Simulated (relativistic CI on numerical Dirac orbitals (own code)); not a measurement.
Calculated at this level of theory: Dirac-Coulomb-Breit CI, separate exchange-only KLI orbitals for each configuration, a model potential for QED, unscaled Slater integrals (own radial code, finite nucleus).

The strongest absorption lines from the ground level of an ion, among the configurations computed and to levels below about 443 eV (vacuum wavelength in Å, gf): 28.138 (0.073), 29.431 (0.52), 29.621 (0.11), 29.748 (3.2), 29.803 (0.34), 30.513 (0.67), 30.558 (0.27), 30.579 (1.2).

(1) Which ion is it?
A. Nh65+
B. Hs60+
C. Lr57+
D. Lr55+

## Answers

(1) D. Lr55+ has 48 electrons and the ground level 4s2.4p6.4d10.4f2 3H_4; the strongest line goes to 4s2.4p6.4d9.4f3 3I°_5. The pattern of lines fixes the number of electrons, and along that sequence the line energies rise steadily with the charge (about as its square where n changes within one kind of shell, about linearly where n is kept but much faster in heavy ions where fine structure, which grows about as Z⁴, sets the gap, and irregularly where shells cross), which fixes Z. Configurations outside the model, such as inner-shell arrays, can give stronger lines. At this charge energies of transitions that change n are usually good to better than 1 %, and those within a shell (Δn = 0) to a few per cent.

LS names give the leading component of a level, which can be under half, so a name can repeat, a term be missing and a line seem to break the LS rules.

The calculation behind this took 1.7 s (wall time) on one thread (processor not recorded).
